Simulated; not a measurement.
Reactions of C₃H₅ClGe, SMILES `C#[C][GeH2][CH2]Cl`.

Program: an electronic-structure code. Geometries: PBE0-D4/def2-TZVP. ΔE: electronic, gas phase. CCSD(T)/CBS adds triple-zeta CCSD(T) − MP2 to the extrapolated MP2 energy (def2 sets, frozen cores). This one scheme is used for every species. Functionals use def2-TZVPP. B3LYP here is the variant with VWN-RPA as its local correlation; programs differ in this. For Ge outer-core shells are correlated without core-valence functions, which leaves a few kJ/mol of doubt a bond. Scalar relativity is left out up to krypton. Each species was taken in one conformer, which may not be the lowest.

```csv
reaction,CCSD(T)/CBS(def2) (eV)
`C#[C][GeH2][CH2]Cl` + silanol → `Cl[CH2][GeH3]` + `C#CO[SiH3]`,1.20
`C#[C][GeH2][CH2]Cl` + CH₄ → `[CH3][GeH2][CH2]Cl` + acetylene,0.34
`C#[C][GeH2][CH2]Cl` + H–F → `[F][GeH2][CH2]Cl` + acetylene,?
`C#[C][GeH2][CH2]Cl` + H₂ → `Cl[CH2][GeH3]` + acetylene,0.00
```

**Question.** Fill in the missing values. (Estimate.)

**Answer.** The program gave: `C#[C][GeH2][CH2]Cl` + H–F → `[F][GeH2][CH2]Cl` + acetylene: -0.34 eV.

Largest T1 diagnostic: 0.013, for `C#C`.

Wall times of runs on species here (2 to 11 atoms): PBE0-D4/def2-TZVPP single point (10 runs), 0.05 to 5.5 s each; CCSD(T)/def2-TZVPP single point (10 runs), 0.1 s to 3.4 min each. They ran on 2 to 4 threads of Arm Neoverse V1 or Arm Neoverse V2 (where recorded). Some hosts were shared, so the times are rough. The program was a development build.
